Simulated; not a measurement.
All-electron atom: O2+ in [He] 2s2 3s2 (not the ground configuration).

All-electron calculation, scalar-relativistic Kohn-Sham, BLYP, spin-unpolarised, spherical densities, finite nucleus; Fermi nuclear charge, rms radius 2.6991 fm. Program: a radial shooting solver on a logarithmic mesh with Libxc functionals.

Energy parts (hartree):
part                      energy
total                  -70.55836
kinetic                 70.54614
electron-nucleus      -155.73379
Hartree                 21.19412
exchange-correlation    -6.56484

Orbitals (lengths in bohr, moments of r in powers of bohr; <r^-3> diverges for s and p1/2; r(max) is where P^2 peaks):
1s: occ. 2; eigenvalue (hartree) -21.88290; <r> 0.1988; <r^4> 0.007403; r(max) 0.1290
2s: occ. 2; eigenvalue (hartree) -2.92891; <r> 0.9448; <r^4> 1.931; r(max) 0.7854
3s: occ. 2; eigenvalue (hartree) -0.76760; <r> 2.649; <r^4> 95.66; r(max) 2.402

The highest occupied level is 3s at -20.887 eV. The electron density at the nucleus is 335.6 e/bohr^3 (large components only). The density falls to 0.001 e/bohr^3 at r = 4.12 bohr.

The calculation behind this took 0.06 s (wall time) on one thread (processor not recorded).
